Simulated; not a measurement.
Reactions of `CB(C)[SiH2]Cl`.

Program: an electronic-structure code. Geometries: PBE0-D4/def2-TZVP. ΔE: electronic, gas phase. CBS: MP2 limit from def2 TZ/QZ plus the TZ coupled-cluster correction, frozen cores. This one scheme is used for every species. DFT in def2-TZVPP. For Ge, Ti outer-core shells are correlated without core-valence functions, which leaves a few kJ/mol of doubt a bond. Scalar relativity is left out up to krypton. Each species was taken in one conformer, which may not be the lowest.

```tsv
reaction	B2PLYP (kJ/mol)	CCSD(T)/CBS(def2) (kJ/mol)
`CB(C)[SiH2]Cl` + `NC[SiH3]` → `[SiH3]CN[SiH2]Cl` + `CBC`	-85	-81
`CB(C)[SiH2]Cl` + `[OH][Ti]([SH])([Cl])[Cl]` → `C[O][Ti]([SH])([Cl])[Cl]` + `CB[SiH2]Cl`	77	85
`CB(C)[SiH2]Cl` + `NC[NH][AlH2]` → `CB(N)[SiH2]Cl` + `CC[NH][AlH2]`	-157	-155
`CB(C)[SiH2]Cl` + H₂ → `CB(C)[SiH3]` + HCl	76	79
`CB(C)[SiH2]Cl` + `F[SiH2]N[SiH3]` → `CB(C)N[SiH3]` + `F[SiH2][SiH2]Cl`	-52	-50
`CB(C)[SiH2]Cl` + NH₃ → `CB(N)[SiH2]Cl` + CH₄	-145	-138
`CB(C)[SiH2]Cl` + H–F → `CB(C)[SiH2]F` + HCl	-35	-26
`CB(C)[SiH2]Cl` + `O[SiH3]` → `CB(C)O[SiH3]` + `[SiH3]Cl`	-159	-154
`CB(C)[SiH2]Cl` + `N[SiH2]C1=CS1` → `CB(C)[SiH2]N` + `Cl[SiH2]C1=CS1`	23	24
`CB(C)[SiH2]Cl` + `[SiH3][SiH2][NH][GeH3]` → `C[B](C)[GeH3]` + `[SiH3][SiH2]N[SiH2]Cl`	-70	-75
```

Largest T1 diagnostic: 0.026, for `[OH][Ti]([SH])([Cl])[Cl]`, so its coupled-cluster energy is less sure.

Wall times of runs on species here: CCSD(T)/def2-TZVPP single point (29 runs), 0.1 s to 10 min each. They ran on 2 to 4 threads of various AMD EPYC, Arm Neoverse and Intel Xeon processors (where recorded), plus one NVIDIA H100 GPU for 3 of the runs. Some shared hosts and GPUs; development build.
